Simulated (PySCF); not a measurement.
Intended: F3In (SMILES [F][In]([F])[F]), singlet, at a GFN2-xTB geometry (such geometries of metal compounds can be far from the true shape) (all electrons, no relativity), WB97X/3-21G in PySCF.

Here is a job for PySCF.
```python
from pyscf import gto, scf, dft

mol = gto.Mole()
mol.atom = '''
In    0.00000000    0.00000000    0.00000000
F    -0.75496132   -0.45913990    0.01361992
F     0.01519865    1.84496979   -0.67264826
F     1.66249317   -0.82465891    0.64238177
'''
mol.basis = '3-21g'
mol.charge = 0
mol.spin = 0
mol.verbose = 4
mol.build()

mf = dft.RKS(mol)
mf.xc = 'wb97x'
mf.kernel()
mf.analyze()
```

What the program printed (banner, timings and long lists left out):

```
PySCF version 2.14.0

[INPUT] verbose = 4
[INPUT] num. atoms = 4
[INPUT] num. electrons = 76
[INPUT] charge = 0
[INPUT] spin (= nelec alpha-beta = 2S) = 0
[INPUT] symmetry False subgroup None
[INPUT] Mole.unit = angstrom
[INPUT] Symbol           X                Y                Z      unit          X                Y                Z       unit  Magmom
[...]
nuclear repulsion = 548.299344946034
number of shells = 28
number of NR pGTOs = 126
number of NR cGTOs = 58
basis = 3-21g
ecp = {}

******** <class 'pyscf.dft.rks.RKS'> ********
method = RKS
initial guess = minao
damping factor = 0
level_shift factor = 0
DIIS = <class 'pyscf.scf.diis.CDIIS'>
diis_start_cycle = 1
diis_space = 8
diis_damp = 0
SCF conv_tol = 1e-09
SCF conv_tol_grad = None
SCF max_cycles = 50
direct_scf = True
direct_scf_tol = 1e-13
XC library pyscf.dft.libxc version 7.1.2
    S. Lehtola, C. Steigemann, M. J. T. Oliveira, and M. A. L. Marques,  SoftwareX 7, 1–5 (2018)
XC functionals = wb97x
    J.-D. Chai and M. Head-Gordon,  J. Chem. Phys. 128, 084106 (2008)
radial grids:
    Treutler-Ahlrichs [JCP 102, 346 (1995); DOI:10.1063/1.469408] (M4) radial grids

becke partition: Becke, JCP 88, 2547 (1988); DOI:10.1063/1.454033
pruning grids: <function nwchem_prune>
grids dens level: 3
symmetrized grids: False
atomic radii adjust function: <function treutler_atomic_radii_adjust>
small_rho_cutoff = 0
Set gradient conv threshold to 3.16228e-05
Initial guess from minao.
tot grids = 64664
init E= -6008.45091179231
[...]
cycle= 1 E= -6009.46828497983  delta_E= -1.02  |g|= 1.37  |ddm|= 3.77
[...]
cycle= 2 E= -6009.23762985931  delta_E= 0.231  |g|= 1.91  |ddm|= 3.39
[...]
cycle= 3 E= -6009.83489204185  delta_E= -0.597  |g|= 0.126  |ddm|= 1.69
[...]
cycle= 4 E= -6009.83784807031  delta_E= -0.00296  |g|= 0.0131  |ddm|= 0.198
[...]
cycle= 5 E= -6009.83800432686  delta_E= -0.000156  |g|= 0.00417  |ddm|= 0.0725
[...]
cycle= 6 E= -6009.83802716601  delta_E= -2.28e-05  |g|= 0.0025  |ddm|= 0.0259
[...]
cycle= 7 E= -6009.83803029726  delta_E= -3.13e-06  |g|= 0.000756  |ddm|= 0.00886
[...]
cycle= 8 E= -6009.8380305809  delta_E= -2.84e-07  |g|= 0.000233  |ddm|= 0.00239
[...]
cycle= 9 E= -6009.83803059607  delta_E= -1.52e-08  |g|= 0.000105  |ddm|= 0.000417
[...]
cycle= 10 E= -6009.83803060164  delta_E= -5.58e-09  |g|= 2.46e-05  |ddm|= 0.000356
[...]
cycle= 11 E= -6009.83803060249  delta_E= -8.51e-10  |g|= 6.23e-06  |ddm|= 0.000193
[...]
Extra cycle  E= -6009.83803060254  delta_E= -4.91e-11  |g|= 4.99e-06  |ddm|= 3.64e-05
converged SCF energy = -6009.83803060254
**** SCF Summaries ****
Total Energy =                       -6009.838030602542858
Nuclear Repulsion Energy =             548.299344946034125
One-electron Energy =                -9372.539089521125788
Two-electron Energy =                 2814.401713972549715
Two-electron Coulomb Energy =         3003.091983453558896
DFT Exchange-Correlation Energy =     -188.690269481009096
HOMO-LUMO gap [eV] =                     8.194032045178696
**** MO energy ****
[...]
 ** Mulliken pop on meta-lowdin orthogonal AOs  **
 ** Mulliken pop  **
 ** Mulliken atomic charges  **
charge of    0In =      0.50534
charge of    1F =      0.54364
charge of    2F =     -0.52448
charge of    3F =     -0.52450
Dipole moment(X, Y, Z, Debye): -5.24348, -3.18852,  0.09455
```

Diagnose this run.

Atom 2 was placed far too close to atom 1. The run ends without an error, but with the wrong result: -6009.83803 Eh against -6015.19788 Eh for the correct input (5.36 Eh). Signs: nuclear repulsion 548.30 Eh in place of 394.30 Eh. Mend: move it back to a bonding distance.
```diff
 mol.atom = '''
-In    0.00000000    0.00000000    0.00000000
-F    -0.75496132   -0.45913990    0.01361992
-F     0.01519865    1.84496979   -0.67264826
-F     1.66249317   -0.82465891    0.64238177
+    In    0.000000    0.000000    0.000000
+    F    -1.677692   -1.020311    0.030266
+    F     0.015199    1.844970   -0.672648
+    F     1.662493   -0.824659    0.642382
 '''
```
